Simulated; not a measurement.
Values are calculated unless marked as measured or tabulated.
Species: neutral thorium. Configuration: [Rn] 6d2 7s1 7p1 (not the ground configuration). Code: a radial shooting solver on a logarithmic mesh with Libxc functionals. Model: scalar-relativistic Kohn-Sham, PBE, spin-polarised, spherical densities, finite nucleus; open shells are filled with parallel spins first (spin-orbit coupling, left out, can overturn this in heavy ions); Fermi nuclear charge, rms radius 5.7848 fm.

Unscreened Slater integrals over Kohn-Sham orbitals (cm^-1). They are taken over the spin-up orbitals.

F0(7p,7p): 36222
F2(7p,7p): 19608
F0(7p,6d): 43448
F2(7p,6d): 16750
G1(7p,6d): 10997
G3(7p,6d): 8021.5
F0(7p,7s): 41246
G1(7p,7s): 22588
F0(7p,6p): 46023
F2(7p,6p): 10490
G0(7p,6p): 1754.9
G2(7p,6p): 2430.2
F0(6d,6d): 65339
F2(6d,6d): 34107
F4(6d,6d): 22522
F0(6d,7s): 55656
G2(6d,7s): 21400
F0(6d,6p): 77799
F2(6d,6p): 35376
G1(6d,6p): 36985
G3(6d,6p): 23174
F0(7s,7s): 50420
F0(7s,6p): 61571
G1(7s,6p): 6100.1
F0(6p,6p): 104850
F2(6p,6p): 57344

Derived for the open shells (J is the average intra-shell exchange parameter used in DFT+U). 6d: Racah B = F2/49 - 5 F4/441 = 440.7 cm^-1, C = 35 F4/441 = 1787 cm^-1, C/B = 4.06, F4/F2 = 0.660, J = (F2 + F4)/14 = 4045 cm^-1. 7p: J = F2/5 = 3922 cm^-1.

The run behind this took 0.37 s of wall time on one thread (processor not recorded).
